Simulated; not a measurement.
Reactions of `C[SiH2]NCO`.

Isolated molecules relaxed with PBE0-D4/def2-TZVP; ΔE leaves out vibrations. CBS: MP2 limit from def2 TZ/QZ plus the TZ coupled-cluster correction, frozen cores. This one scheme is used for every species. Functionals use def2-TZVPP. Each species was taken in one conformer, which may not be the lowest.

| reaction | ωB97M-V (eV) | PBE0-D4 (eV) | MP2/CBS(def2) (eV) |
| --- | --- | --- | --- |
| `C[SiH2]NCO` + `[SiH3]O[Si]S` → `CS[Si]O[SiH3]` + `OCN[SiH3]` | 0.61 | 0.57 | 0.58 |
| `C[SiH2]NCO` + `NB(N)O` → `CNB(N)O` + `OCN[SiH3]` | 0.87 | 0.85 | 0.92 |
| `C[SiH2]NCO` + `C1N[SiH2]O1` → `OCN1CO[SiH2]1` + `C[SiH2]N` | -0.09 | -0.09 | -0.11 |
| `C[SiH2]NCO` + `FBS` → `OCB(F)S` + `C[SiH2]N` | -0.38 | -0.37 | -0.38 |

**Question.** Give the CCSD(T)/CBS values in the same order. (An estimate is asked.)

**Answer.** The program gave: 0.58, 0.87, -0.09, -0.37 eV.

Largest T1 diagnostic: 0.015, for `[SiH3]O[Si]S`.

Wall times of runs on species here: PBE0-D4/def2-TZVP vibrational analysis (8 runs), 15 s to 3.1 min each. They ran on 2 to 4 threads of various AMD EPYC, Arm Neoverse and Intel Xeon processors (where recorded). Some shared hosts; development build.
